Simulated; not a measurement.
The numbers below are computed, except where a source is named.
Problem. Isoelectronic series with 41 electrons, each ion in its NIST ground configuration. Level of theory: Dirac Kohn-Sham, PBE, spin-unpolarised, spherical densities, finite nucleus; open shells are shared between the two j in proportion to 2j + 1; Fermi nuclear charge, rms radius of each element as measured or else 0.836 A^(1/3) + 0.57 fm (a radial shooting solver on a logarithmic mesh with Libxc functionals). Total energies (hartree) and mean radii <r> (bohr):

ion,configuration,E (hartree),4d5/2,4d3/2,4p3/2,4p1/2
Nb,[Kr] 4d4 5s1,-3820.06212,2.230,2.195,1.314,1.282
In8+,[Kr] 4d5,-5863.84186,0.9910,0.9831,0.8809,0.8572
Tb24+,[Kr] 4d5,-11463.2509,0.5388,0.5325,0.5310,0.5094
Ta32+,[Kr] 4d5,-15077.3633,0.4428,0.4364,0.4436,0.4212
Tl40+,[Kr] 4d5,-19292.1949,0.3764,0.3697,0.3806,0.3568
Ac48+,[Kr] 4d5,-24170.3849,0.3274,0.3204,0.3329,0.3072
Bk56+,[Kr] 4d5,-29799.5128,0.2897,0.2822,0.2953,0.2674
Db64+,[Kr] 4d5,-36304.8139,0.2597,0.2518,0.2649,0.2342

Estimate the row of La16+ ([Kr] 4d5).

Solution. E (hartree) -8403.4775; 4d5/2 0.6921; 4d3/2 0.6856; 4p3/2 0.6614; 4p1/2 0.6399.

Run times: 9 timed runs behind this took 0.07 to 0.09 s of wall time each (median 0.07 s), on one thread (processor not recorded).
